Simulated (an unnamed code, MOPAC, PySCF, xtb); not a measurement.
Dimer: H2O (SMILES O) (first 3 atoms) with CHF3 (SMILES FC(F)F); geometry from B3LYP-D3(BJ)/def2-TZVP, rigid monomers moved along the line of their centres of mass till O1···H8 is 2.51 Å.
(charge 0, multiplicity 1):
```xyz
8

O      0.208    -0.057     0.033
H      0.331     0.773    -0.439
H      0.694    -0.718    -0.472
F      0.620     1.139     3.995
C      0.228    -0.092     3.618
F     -0.895    -0.395     4.290
F      1.184    -0.963     3.988
H      0.068    -0.130     2.541
```

Counterpoise-corrected where a basis set is named; no monomer relaxation. Rows marked so take none.

Rows in 6-31G* carry no dispersion term and start afresh at each structure (6-31G* with six Cartesian d functions). MP2/6-31G* freezes PySCF's default core. The state that AM1, PM7 reach isn't checked; PM7 holds dispersion and hydrogen-bond terms.

Codes used: unnamed code (Gaussian basis) for Hartree–Fock, density functionals and correlated methods; MOPAC for AM1, PM7 (differences of heats of formation); PySCF for 6-31G* rows; xtb for the GFN methods. Each number belongs to the level named beside it.

```
level                           interaction energy (meV)
------------------------------  ------------------------
GFN-FF                                            -142.5
AM1                                               -110.6
PM7                                               -132.7
HF/6-31G* (no counterpoise)                       -166.3
B3LYP/6-31G* (no counterpoise)                    -169.4
wB97X-V/def2-TZVPPD                               -140.4
wB97M-V/def2-TZVPPD                                  ___
MP2/6-31G*                                        -139.7
MP2/6-31G* (no counterpoise)                         ___
```

### Question
Some entries are withheld; supply them.

### Answer

- wB97M-V/def2-TZVPPD, interaction energy (meV): -136.5
- MP2/6-31G* (no counterpoise), interaction energy (meV): -182.6

The unnamed code is a first-principles code.
